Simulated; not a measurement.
`[CH3][GeH]([F])[F]` and `C=C[CH2][GeH]([F])[F]` differ in one atom or group.

PBE0-D4/def2-TZVP geometries, multiplicity 1. Each molecule was computed in one conformer, which needn't be the lowest.

Scalar relativity is left out up to krypton.

| property | `[CH3][GeH]([F])[F]` |
| --- | --- |
| HOMO energy (PBE/def2-TZVPP) / eV | -7.96 |
| HOMO–LUMO gap (B3LYP/def2-TZVPP) / eV | 9.57 |
| size of the dipole moment (B3LYP/def2-TZVPP) / D | 3.18 |
| LUMO energy (PBE0/def2-TZVPP) / eV | 0.65 |
| HOMO energy (B3LYP/def2-TZVPP) / eV | -9.23 |
| HOMO–LUMO gap (PBE/def2-TZVPP) / eV | 7.67 |

What does the change do to each property? (Best estimate.)

The calculation gave: 
| property | `C=C[CH2][GeH]([F])[F]` | shift |
| --- | --- | --- |
| HOMO energy (PBE/def2-TZVPP) / eV | -6.58 | 1.38 |
| HOMO–LUMO gap (B3LYP/def2-TZVPP) / eV | 6.78 | -2.79 |
| size of the dipole moment (B3LYP/def2-TZVPP) / D | 2.97 | -0.21 |
| LUMO energy (PBE0/def2-TZVPP) / eV | -0.48 | -1.13 |
| HOMO energy (B3LYP/def2-TZVPP) / eV | -7.50 | 1.73 |
| HOMO–LUMO gap (PBE/def2-TZVPP) / eV | 5.13 | -2.54 |

With PBE0 the HOMO rises by 1.74 eV and the LUMO falls by 1.13 eV, so the gap narrows by about 2.87 eV. PBE moves the HOMO by 1.38 eV and ωB97M-V by 1.80 eV. The zero-point energy changes by 89.2 kJ/mol with +12 modes. Dipoles are sizes alone; their direction can turn.

B3LYP here is the variant with VWN-RPA as its local correlation; programs differ in this.

Positive LUMOs are unbound, so they and the gaps depend on the basis.

Wall-clock times of runs on species here (8 to 12 atoms): PBE0-D4/def2-TZVPP single point (2 runs), 2.3 to 4 s each on 2 to 3 threads, plus one NVIDIA H100 GPU for one of the runs; PBE0-D4/def2-TZVP vibrational analysis (2 runs), 97 s to 2.4 min each on 2 to 3 threads, plus one NVIDIA H100 GPU for one of the runs. The processor wasn't recorded. Some GPUs were shared, and the program was a development build.
